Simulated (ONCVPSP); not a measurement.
Scattering properties, ONCV potential for cerium

```
Element                 : cerium (Ce)
Generator               : ONCVPSP 4.0.1
Type                    : optimised norm-conserving Vanderbilt (ONCV)
Functional              : LDA (Perdew-Wang 92)
Relativity              : scalar-relativistic
Frozen core             : [Kr] 4d10
Valence charge          : 12
Reference configuration : 5s2 5p6 5d2 6s2
Partial waves           : 5s+6s: rc 1.90 bohr, ncon 3, nbas 6, qcut 5.2 1/bohr, 2 projectors; 5p: rc 2.25 bohr, ncon 5, nbas 10, qcut 7.4 1/bohr, 1 projector; 5d: rc 2.75 bohr, ncon 4, nbas 9, qcut 6.3 1/bohr, 2 projectors, debl 2.1 Ha; f scattering state at 0.08 Ha: rc 2.75 bohr, ncon 5, nbas 9, qcut 4.5 1/bohr, 2 projectors, debl 3.7 Ha
Local potential         : polynomial inside 1.35 bohr (lpopt 5, dvloc0 0 Ha)
Core correction         : none
```

In the f channel the program set the typed energies aside and used -0.430, 3.270 Ha.

The phase is arctan(r·R′/R) of the radial function R(r), unwrapped; energies in Ha, scanned from -3 to 5 Ha. A pole is an energy at which the radial function vanishes at the test radius. The pseudo phase is shifted by a multiple of π to meet the all-electron one at the reference energy, and phase errors are pseudo minus all-electron; the curves can meet again beyond the range given. Levels narrower than the energy grid can be missing from the lists of poles. Where the grid stepped over a known ghost or core level, its pole and its step of π were put in at the level’s energy.

Task: For each channel, where are the poles, and over which energies does the pseudopotential scatter like the atom?

Result:

```json
{"channel": "s", "radius (bohr)": "1.93", "reference energy (Ha)": "-0.15", "poles, all-electron": "-0.71", "poles, pseudo": "-0.90, -0.71", "unbroken range about the reference energy with phases within 0.05 rad": "above -0.9", "phase error 1 Ha above the reference energy (rad)": "+0.000"}
{"channel": "p", "radius (bohr)": "2.28", "reference energy (Ha)": "-0.95", "poles, all-electron": "-0.41, 4.94", "poles, pseudo": "-0.42, 1.26", "unbroken range about the reference energy with phases within 0.05 rad": "below 0.3", "phase error 1 Ha above the reference energy (rad)": "-0.023"}
{"channel": "d", "radius (bohr)": "2.79", "reference energy (Ha)": "-0.15", "poles, all-electron": "0.34, 3.63", "poles, pseudo": "0.34, 3.60", "unbroken range about the reference energy with phases within 0.05 rad": "below 4.7", "phase error 1 Ha above the reference energy (rad)": "-0.000"}
{"channel": "f", "radius (bohr)": "2.79", "reference energy (Ha)": "-0.43", "poles, all-electron": "-0.41, 1.77", "poles, pseudo": "-0.40, 4.01", "unbroken range about the reference energy with phases within 0.05 rad": "-0.4 to -0.4", "phase error 1 Ha above the reference energy (rad)": "+1.736"}
```

Note: ghosts flagged at negative energy: s at -24.6 eV, f at -1058.2 eV (a further GHOST(-) flag falls on a real empty level of the atom); GHOST(+) flagged for p at 29.3 eV, f at 578.9 eV. A true bound ghost makes a file unfit for plane-wave use.

Phases in the s channel:

| E (Ha) | all-electron | pseudo |
| --- | --- | --- |
| -2.98 | 0.944 | 4.085 |
| -2.54 | 0.477 | 3.618 |
| -2.10 | -0.623 | 2.518 |
| -1.66 | -1.230 | 1.911 |
| -1.22 | -1.446 | 1.695 |
| -0.78 | -1.557 | -1.557 |
| -0.34 | -1.632 | -1.632 |
| 0.10 | -1.697 | -1.697 |
| 0.54 | -1.764 | -1.764 |
| 0.98 | -1.849 | -1.848 |
| 1.42 | -1.977 | -1.977 |
| 1.86 | -2.223 | -2.223 |
| 2.30 | -2.801 | -2.805 |
| 2.74 | -3.689 | -3.698 |
| 3.18 | -4.163 | -4.171 |
| 3.62 | -4.366 | -4.373 |
| 4.06 | -4.473 | -4.479 |
| 4.50 | -4.539 | -4.545 |
| 4.94 | -4.584 | -4.591 |

Time and hardware: the ONCVPSP run behind this took 6.7 s of wall time on one thread (processor not recorded).
